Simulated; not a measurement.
The numbers below are computed, except where a source is named.
All-electron atom: the berkelium ion Bk3+ in [Rn] 5f8. Level of theory: Dirac Kohn-Sham, PBE, spin-unpolarised, spherical densities, finite nucleus; open shells are shared between the two j in proportion to 2j + 1; Fermi nuclear charge, rms radius 5.82 fm (estimated from 0.836 A^(1/3) + 0.57 fm) (a radial shooting solver on a logarithmic mesh with Libxc functionals).

Normalised radial functions P(r) = r R(r) (large component), r in bohr:

r	6s1/2	6p3/2	5f5/2
0.0005192	0.0537	0.0005	0.0000
0.0007093	0.0657	0.0008	0.0000
0.000969	0.0794	0.0014	0.0000
0.001324	0.0947	0.0025	0.0000
0.001809	0.1109	0.0044	0.0000
0.002471	0.1264	0.0076	0.0000
0.003376	0.1386	0.0130	0.0000
0.004611	0.1432	0.0218	0.0000
0.0063	0.1338	0.0359	0.0000
0.008607	0.1031	0.0571	0.0001
0.01176	0.0445	0.0867	0.0004
0.01594	-0.0391	0.1221	0.0011
0.02177	-0.1367	0.1568	0.0032
0.02974	-0.2058	0.1708	0.0087
0.04063	-0.1852	0.1342	0.0228
0.05551	-0.0329	0.0236	0.0557
0.07583	0.1940	-0.1361	0.1235
0.1036	0.2942	-0.2336	0.2408
0.1415	0.0720	-0.1240	0.3958
0.1934	-0.3197	0.1698	0.5132
0.2642	-0.3441	0.3244	0.4554
0.3609	0.1971	0.0416	0.1203
0.493	0.5926	-0.4078	-0.4121
0.6735	0.1218	-0.3767	-0.8691
0.9202	-0.7473	0.2395	-1.0034
1.257	-1.0545	0.8160	-0.8290
1.717	-0.7065	0.8708	-0.5307
2.346	-0.2627	0.5317	-0.2642
3.205	-0.0515	0.1930	-0.0974
4.379	-0.0045	0.0372	-0.0234
5.982	-0.0001	0.0031	-0.0030
8.173	0.0000	0.0001	-0.0002

6s1/2: eigenvalue -81.806 eV, 5 radial nodes at r = 0.0140, 0.0582, 0.150, 0.328, 0.703 bohr, <r> = 1.32 bohr, 90 % of the charge inside 1.87 bohr. 6p3/2: eigenvalue -47.409 eV, 4 radial nodes at r = 0.0583, 0.163, 0.371, 0.829 bohr, <r> = 1.69 bohr, 90 % of the charge inside 2.43 bohr. 5f5/2: eigenvalue -32.430 eV, 1 radial node at r = 0.390 bohr, <r> = 1.15 bohr, 90 % of the charge inside 1.82 bohr.

Run time: the calculation behind this took 0.26 s on one thread (processor not recorded).
